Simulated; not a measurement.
A set of 12 reactions (ligand exchange), with CCSD(T)/CBS values in kJ/mol:

```tsv
reaction	ΔE
`[CH3][SnH2][BH][SiH3]` + `[OH][In]([OH])[SH]` → `[OH][In]([SH])[O][SiH3]` + `[BH2][SnH2][CH3]`	-111.1
`C=[C](F)[GaH2]` + `NBO` → `OB[NH][GaH2]` + `C=CF`	-42.8
`C=[C](F)[GaH2]` + NH₃ → `[NH2][GaH2]` + `C=CF`	-57.1
`S[CH2][GeH2][Cl]` + `N[SiH](Cl)Cl` → `[Cl][GeH2][NH][SiH](Cl)Cl` + CH₃SH	-28.7
`C[SiH](F)CF` + H₂S → `C[SiH](F)S` + `CF`	-84.3
`[SiH3]/C=C1\C[Se]1` + `[OH][GeH2][F]` → `[F][GeH2][O][SiH3]` + `C=C1C[Se]1`	-88.6
`N[SiH](F)P` + `N[SiH](N)F` → `N[Si@H](F)N[Si@H](N)F` + PH₃	-60.4
`O=CB(O)O` + `O[SiH3]` → `OB(O)O[SiH3]` + `C=O`	-119.1
`C[SiH2]SP` + `O[AsH2]` → `C[SiH2][AsH]O` + `PS`	37.7
`[SiH3][NH][AlH][SeH]` + `COB(O)O` → `COB(O)O[SiH3]` + `[NH2][AlH][SeH]`	-21.2
`N[SiH](F)P` + `OB(F)F` → `FB(F)OP` + `N[SiH2]F`	51.1
`C[SiH](F)CF` + H–F → `C[SiH](F)F` + `CF`	-173.1
```

Gas-phase electronic energies from the program, PBE0-D4/def2-TZVP geometries. CBS: MP2 limit from def2 TZ/QZ plus the TZ coupled-cluster correction, frozen cores. This one scheme is used for every species. Functionals use def2-TZVPP. B3LYP here is the variant with VWN-RPA as its local correlation; programs differ in this. Elements past krypton have def2 core potentials. For As, Ga, Ge, In, Se, Sn outer-core shells are correlated without core-valence functions, which leaves a few kJ/mol of doubt a bond. Scalar relativity is left out up to krypton. Each species was taken in one conformer, which may not be the lowest. Close contacts that the SMILES don't draw, and that count in the energies: Ga···O 2.21 Å in `OB[NH][GaH2]`.

Task: Give the mean, mean absolute and largest difference (level minus CCSD(T)/CBS, kJ/mol) for: PBE0-D4, B3LYP-D4, ωB97X-V, B2PLYP, PBE, r2SCAN, PBE0, B3LYP, MP2/def2-TZVPP, SCS-MP2/def2-TZVPP, CCSD/def2-TZVPP, HF/def2-QZVPP, MP2/def2-QZVPP, SCS-MP2/def2-QZVPP. (An estimate is asked.)

Result: Computed: 
```json
{"level": "PBE0-D4", "mean": "5.5", "mean absolute": "6.3", "largest": "16.1"}
{"level": "B3LYP-D4", "mean": "-0.4", "mean absolute": "2.8", "largest": "8.6"}
{"level": "ωB97X-V", "mean": "-0.1", "mean absolute": "1.6", "largest": "-4.4"}
{"level": "B2PLYP", "mean": "-2.3", "mean absolute": "3.2", "largest": "-8.3"}
{"level": "PBE", "mean": "9.2", "mean absolute": "10.5", "largest": "26.7"}
{"level": "r2SCAN", "mean": "1.3", "mean absolute": "3.2", "largest": "7.5"}
{"level": "PBE0", "mean": "5.3", "mean absolute": "6.3", "largest": "15.5"}
{"level": "B3LYP", "mean": "-0.9", "mean absolute": "4.9", "largest": "11.6"}
{"level": "MP2/def2-TZVPP", "mean": "-2.1", "mean absolute": "3.3", "largest": "-8.4"}
{"level": "SCS-MP2/def2-TZVPP", "mean": "-4.7", "mean absolute": "5.1", "largest": "-12.9"}
{"level": "CCSD/def2-TZVPP", "mean": "-3.2", "mean absolute": "3.7", "largest": "-5.6"}
{"level": "HF/def2-QZVPP", "mean": "-14.0", "mean absolute": "14.9", "largest": "-31.3"}
{"level": "MP2/def2-QZVPP", "mean": "-1.5", "mean absolute": "2.8", "largest": "-8.7"}
{"level": "SCS-MP2/def2-QZVPP", "mean": "-4.1", "mean absolute": "4.8", "largest": "-12.9"}
```

The largest T1 diagnostic in the set is 0.016, for `[OH][In]([OH])[SH]` (customary mark 0.02).

CCSD(T)/CBS is a level of theory with its own doubt, and the functionals carry their triple-zeta basis error, so these figures describe this set and don't rank the functionals.

Wall times of runs on species here (2 to 14 atoms): PBE0-D4/def2-TZVPP single point (43 runs), 0.15 to 7 s each on 2 to 4 threads, plus one NVIDIA H100 GPU for 3 of the runs; B3LYP-D4/def2-TZVPP single point (43 runs), 0.25 to 10 s each on 2 to 4 threads, plus one NVIDIA H100 GPU for 3 of the runs; CCSD(T)/def2-QZVPP single point (12 runs), 0.75 to 68 s each on 2 to 4 threads, plus one NVIDIA H100 GPU for 2 of the runs; MP2/def2-QZVPP single point (31 runs), 3.4 to 36 s each on 2 to 4 threads, plus one NVIDIA H100 GPU for 3 of the runs; CCSD(T)/def2-TZVPP single point (43 runs), 0.25 s to 5.3 min each on 2 to 4 threads, plus one NVIDIA H100 GPU for 6 of the runs; PBE0-D4/def2-TZVP vibrational analysis (35 runs), 1.2 s to 3.6 min each on 2 to 4 threads. They ran on various AMD EPYC, Arm Neoverse and Intel Xeon processors (where recorded). Some hosts and some GPUs were shared with other jobs. The program was a development build.
